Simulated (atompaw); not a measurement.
Building the PAW (atompaw) potential for Lr (PBE, scalar-relativistic).

atompaw 4.2.0.5 input, output lines left out:

```
Lr 103
GGA-PBE scalarrelativistic loggrid 2001 logderivrange -8 5 326
7 7 6 5 0 0
7 1 1
6 2 1
5 3 13
0 0 0
c
c
c
c
c
v
v
c
c
c
c
v
v
c
c
c
v
c
v
3
3.00 2.65 2.15 1.85
n
n
y
1.1
n
y
-0.5
n
custom rrkj gramschmidtortho gaussian
bessel
1.60
3.00
2.70
3.00
3.00
3.00
1.10
1.10
```

Poles of the logarithmic derivatives, all-electron (AE) and pseudo (PS). s: poles at -5.7, 1.1 (AE) and -5.7, 0.9 (PS) Ry. p: poles at -2.5, 3.0 (AE) and -2.5, 3.3 (PS) Ry. d: poles at 0.3 (AE) and 0.3, 4.4 (PS) Ry. f: poles at -1.4, 3.2 (AE) and -1.4, 3.3 (PS) Ry. Test radius 3.02 bohr.

- Cutoffs needed: 180 Ry and 300 Ry (the cutoffs (Ry, on a coarse ladder) from which the occupation-weighted sum of valence levels, in a spherical-Bessel basis at the reference potential, stays within 10 and 1 mRy of its value at 400 Ry)
- Ghost test: no extra level below or beside the all-electron valence levels (s, p, d, f tested) (spherical-Bessel basis up to 400 Ry, 20 bohr box)
- Lowest eigenvalue of the overlap operator: 0.25 (d channel)
- Overlap eigenvalues printed by atompaw (projector basis): 0.147, 0.151, 1.07, 1.37, 3.96, 4.92, 6.78, 46.4
- Share of each valence orbital outside the PAW sphere: 6s 0 %, 7s 51 %, 6p 1 %, 7p 88 %, 6d 28 %, 5f 0 %

Cost: the atompaw run behind this took 8.3 s of wall time on one thread (processor not recorded).
